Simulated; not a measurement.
Task: Charge is removed step by step from the 6d down level of Cn, starting from [Rn] 5f14 6d(up 5, down 5) 7s2. Method: scalar-relativistic Kohn-Sham, PBEsol, spin-polarised, spherical densities, finite nucleus; Fermi nuclear charge, rms radius 6.07 fm (estimated from 0.836 A^(1/3) + 0.57 fm); computed with a radial shooting solver on a logarithmic mesh with Libxc functionals. At the starting occupation the eigenvalue is -8.125 eV. Estimate the energy to remove one whole electron from this level, the eigenvalue at the end, and how far E(n) bends from a straight line.

Result: Delta-SCF 13.091 eV; final eigenvalue -18.263 eV; the deviation from the straight line is -1.268 eV at 0.5 electron removed, the largest on the grid computed. Slater's transition state (half an electron removed) gives 13.042 eV. Integrating minus the eigenvalue over the occupation (Janak's theorem) gives 13.093 eV. In this scalar-relativistic scheme the density is built from large components alone, so the theorem holds only approximately. The mean slope of the eigenvalue, de/dn, is 10.1 eV per electron.

Time and hardware: 11 timed runs behind this needed 0.38 to 0.4 s of wall time each (median 0.39 s), on one thread (processor not recorded).
